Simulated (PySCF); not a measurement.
Someone meant to run CCSD/6-31G run with PySCF on C4H7 (SMILES [CH-]1CCC1), charge -1, singlet, geometry from GFN2-xTB.

Here is a job for PySCF.
```python
from pyscf import gto, scf, cc

mol = gto.Mole()
mol.atom = '''
C     0.00517132    1.09925244   -0.34269289
C    -0.00709196   -1.01871233   -0.00830742
C    -1.07652487    0.07011928    0.08516265
C     1.07848492    0.05524076    0.06995662
H     0.01625217    1.98354431    0.36244730
H    -0.01744288   -1.52642944   -0.97846478
H    -0.00686701   -1.79084704    0.77907723
H    -1.49140270    0.13217959    1.11834808
H    -1.94429847   -0.05926635   -0.58796451
H     1.27208977    0.08054225    0.53220662
H     1.93480455   -0.08604828   -0.61533597
'''
mol.basis = '6-31g'
mol.charge = -1
mol.spin = 0
mol.verbose = 3
mol.build()

mf = scf.RHF(mol)
mf.kernel()

mycc = cc.CCSD(mf)
mycc.kernel()
print('E(CCSD) = %.10f' % mycc.e_tot)
mf.analyze()
```

The log (banner, timings and long lists left out):

```
converged SCF energy = -154.371950962107
E(CCSD) = -154.7717727752938  E_corr = -0.3998218131867793
E(CCSD) = -154.7717727753
**** MO energy ****
MO #1   energy= -11.0246661760132  occ= 2
MO #2   energy= -11.0218734050552  occ= 2
MO #3   energy= -10.9970643741399  occ= 2
MO #4   energy= -10.908865829626   occ= 2
MO #5   energy= -0.919342087727987 occ= 2
MO #6   energy= -0.755011019853268 occ= 2
MO #7   energy= -0.641092390268929 occ= 2
MO #8   energy= -0.539179106684899 occ= 2
MO #9   energy= -0.42907349646181  occ= 2
MO #10  energy= -0.390023343309422 occ= 2
MO #11  energy= -0.351715160524529 occ= 2
MO #12  energy= -0.27994408487036  occ= 2
MO #13  energy= -0.258798090716699 occ= 2
MO #14  energy= -0.195167121012746 occ= 2
MO #15  energy= -0.170864035572155 occ= 2
MO #16  energy= -0.00297259545932915 occ= 2
MO #17  energy= 0.426867197931178  occ= 0
MO #18  energy= 0.450103373854557  occ= 0
MO #19  energy= 0.486062245103795  occ= 0
MO #20  energy= 0.494956391783212  occ= 0
MO #21  energy= 0.533351613533729  occ= 0
MO #22  energy= 0.554619425602423  occ= 0
MO #23  energy= 0.564022420683698  occ= 0
MO #24  energy= 0.592773320411694  occ= 0
 ** Mulliken atomic charges  **
charge of    0C =     -0.58378
charge of    1C =     -0.15307
charge of    2C =     -0.17719
charge of    3C =     -0.36594
charge of    4H =     -0.04180
charge of    5H =      0.05882
charge of    6H =      0.02681
charge of    7H =      0.00281
charge of    8H =      0.02127
charge of    9H =      0.17880
charge of   10H =      0.03327

WARN: System has nonzero charge -1; the dipole moment is origin-dependent.
Location of origin: [0. 0. 0.]

Dipole moment(X, Y, Z, Debye):  0.34853, -3.82218,  2.26906
```

Diagnose this run.

Atom 10 was placed far too close to atom 4. The run ends without an error, but with the wrong result: -154.77177 Eh against -155.72411 Eh for the correct input (597.6 kcal/mol). Signs: nuclear repulsion 123.29 Eh in place of 118.74 Eh. Mend: move it back to a bonding distance.
```diff
 mol.atom = '''
-C     0.00517132    1.09925244   -0.34269289
-C    -0.00709196   -1.01871233   -0.00830742
-C    -1.07652487    0.07011928    0.08516265
-C     1.07848492    0.05524076    0.06995662
-H     0.01625217    1.98354431    0.36244730
-H    -0.01744288   -1.52642944   -0.97846478
-H    -0.00686701   -1.79084704    0.77907723
-H    -1.49140270    0.13217959    1.11834808
-H    -1.94429847   -0.05926635   -0.58796451
-H     1.27208977    0.08054225    0.53220662
-H     1.93480455   -0.08604828   -0.61533597
+    C     0.005171    1.099252   -0.342693
+    C    -0.007092   -1.018712   -0.008307
+    C    -1.076525    0.070119    0.085163
+    C     1.078485    0.055241    0.069957
+    H     0.016252    1.983544    0.362447
+    H    -0.017443   -1.526429   -0.978465
+    H    -0.006867   -1.790847    0.779077
+    H    -1.491403    0.132180    1.118348
+    H    -1.944298   -0.059266   -0.587965
+    H     1.508718    0.111466    1.097179
+    H     1.934805   -0.086048   -0.615336
 '''
```
